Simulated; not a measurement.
Pm2+, configuration [Xe] 4f5.

Calculated with a radial shooting solver on a logarithmic mesh with Libxc functionals: Dirac Kohn-Sham, LDA (Slater exchange, Perdew-Zunger correlation), spin-unpolarised, spherical densities, finite nucleus; open shells fill j = l - 1/2 first; Fermi nuclear charge, rms radius 4.962 fm.

Energy parts (Ry):
total: -20037.7863
kinetic: 21659.5472
electron-nucleus: -48983.1876
Hartree: 7730.3829
exchange-correlation: -444.5288

Orbitals (lengths in bohr, moments of r in powers of bohr; r(max) is where P^2 peaks):
orbital  occ.  eigenvalue (Ry)   r(max)  small-component weight
1s1/2       2        -3303.263  0.01480                5.12e-02
2s1/2       2        -537.7046  0.08403                1.12e-02
2p1/2       2        -509.4984  0.06371                1.13e-02
2p3/2       4        -468.3726  0.06926                1.05e-02
3s1/2       2        -117.9417   0.2391                3.50e-03
3p1/2       2        -105.8129   0.2259                3.44e-03
3p3/2       4        -97.54738   0.2378                3.23e-03
3d3/2       4        -76.37406   0.1897                3.12e-03
3d5/2       6        -74.58073   0.1931                3.06e-03
4s1/2       2        -24.17214   0.5525                1.10e-03
4p1/2       2        -19.55824   0.5588                1.03e-03
4p3/2       4        -17.74418   0.5845                9.55e-04
4d3/2       4        -10.14000   0.5980                7.98e-04
4d5/2       6         -9.81791   0.6065                7.78e-04
5s1/2       2         -4.05140    1.289                2.33e-04
5p1/2       2         -2.81028    1.411                1.83e-04
5p3/2       4         -2.56389    1.487                1.65e-04
4f5/2       5         -1.14438   0.6348                4.07e-04
4f7/2       0         -1.10952   0.6401                3.99e-04

The highest occupied level is 4f5/2 at -15.570 eV. The density falls to 0.001 e/bohr^3 at r = 3.56 bohr. For comparison, the ionisation energy in NIST's Atomic Spectra Database is 22.4 eV (semi-empirical). In exact Kohn-Sham theory the highest level is minus the ionisation energy, but local and semilocal functionals leave it too shallow, through self-interaction and a potential that decays too fast; potentials with the right tail come closer. Summed over all electrons, <r^2> = 41.38 bohr^2, which gives a Langevin (diamagnetic) susceptibility term of -32.8 x 10^-6 cm^3/mol. The electron density at the nucleus is 4.907e+05 e/bohr^3.

Beside tabulated values, note that spin-unpolarised runs miss the spin-polarisation part of the exchange energy of open shells.

The calculation behind this took 0.13 s on one thread of Arm Neoverse V2. The host was shared with other jobs, which can slow a run.
